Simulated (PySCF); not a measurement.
Ligand exchange on a metal centre used in film growth or etching (Y CH3-Br). Gas-phase values, no solvent. One relaxed conformer stands for each flexible species; it need not be the lowest.

Computed with PySCF 2.14.0 with PBE-D3(BJ)/def2-TZVP // PBE-D3(BJ)/def2-SVP. 

```csv
species,HOMO–LUMO gap (eV)
0 of 3 CH3 replaced by Br,2.77
1 of 3 CH3 replaced by Br ([Y(CH3)2(Br)]),2.78
2 of 3 CH3 replaced by Br ([Y(CH3)(Br)2]),2.84
3 of 3 CH3 replaced by Br,?
```

Task: Complete the blanks.

Result: 
- 3 of 3 CH3 replaced by Br, HOMO–LUMO gap (eV): 3.52
